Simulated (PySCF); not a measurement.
Spectra and structures to be paired. Method used: PySCF 2.14.0, density-fitted response routines, TDDFT CAM-B3LYP/def2-SVPD, vertical, gas phase, core orbitals frozen in the response. Geometries: GFN2-xTB; one conformer of each isolated species. Triplets are in the Tamm–Dancoff approximation.

A. `O=C1C[S@@](=O)[C@H]1C[SiH3]`
B. `C([Si@@H]1CCCS1)(=O)O`
C. `CC(=O)[C@@H]1CO[SiH2]S1`
D. `CO[C@]1(F)COC=C1Cl`

Lowest singlet levels (six at most, fewer where fewer were computed) with oscillator strengths:

1. 4.79 eV (f 0.007); 5.46 eV (f 0.012); 5.63 eV (f 0.002); 6.59 eV (f 0.002); 6.95 eV (f 0.097); 7.02 eV (f 0.035); T1 4.19 eV
2. 4.47 eV (f 0.000); 5.05 eV (f 0.042); 5.66 eV (f 0.046); 5.82 eV (f 0.001); 6.24 eV (f 0.009); 6.70 eV (f 0.009); T1 3.97 eV
3. 4.33 eV (f 0.007); 5.30 eV (f 0.007); 6.17 eV (f 0.017); 6.26 eV (f 0.028); 6.77 eV (f 0.003); 6.79 eV (f 0.003); T1 3.81 eV
4. 6.03 eV (f 0.214); 6.06 eV (f 0.001); 6.68 eV (f 0.001); 7.18 eV (f 0.001); 7.43 eV (f 0.001); 7.56 eV (f 0.004); T1 3.85 eV

Task: Match each spectrum to its molecule.

Result: 1 = B, 2 = A, 3 = C, 4 = D.
- A: S1 at 4.47 eV, HOMO-1→LUMO (70%), HOMO-2→LUMO (14%); Löwdin shares by element: HOMO oxygen 41% or more, sulfur 30%, carbon 14% or more (atoms not listed hold the other 15%); LUMO carbon 37% or more, oxygen 27% or more, sulfur 14% (atoms not listed hold the other 22%); HOMO -8.74 and LUMO -0.43 eV.
- B: S1 at 4.79 eV, HOMO-1→LUMO (46%), HOMO→LUMO (44%); Löwdin shares by element: HOMO sulfur 66%, carbon 10% or more, silicon 8% (atoms not listed hold the other 15%); LUMO carbon 29% or more, oxygen 22% or more, silicon 18%, sulfur 10% (atoms not listed hold the other 21%); HOMO -8.20 and LUMO 0.05 eV.
- C: S1 at 4.33 eV, HOMO→LUMO (64%), HOMO-1→LUMO (19%); Löwdin shares by element: HOMO sulfur 50%, carbon 17% or more, oxygen 17% or more (atoms not listed hold the other 17%); LUMO carbon 35% or more, sulfur 23%, oxygen 20% or more (atoms not listed hold the other 22%); HOMO -8.28 and LUMO 0.14 eV.
- D: S1 at 6.03 eV, HOMO→LUMO (96%); Löwdin shares by element: HOMO carbon 44% or more, oxygen 22% or more, chlorine 22%; LUMO carbon 57% or more, oxygen 11% or more, chlorine 9% (atoms not listed hold the other 23%); HOMO -8.18 and LUMO 0.84 eV.
A and C have S1 within 0.14 eV of each other; their strongest listed levels stand at 5.66 eV (f 0.046) and 6.26 eV (f 0.028).

Timing: 4 timed runs behind this (TDDFT CAM-B3LYP/def2-SVPD; inputs of 15 to 16 atoms) took 89 s to 2.1 min of wall time each, on one thread of Arm Neoverse N1 or Arm Neoverse V1. The hosts were shared with other jobs, which can slow a run.
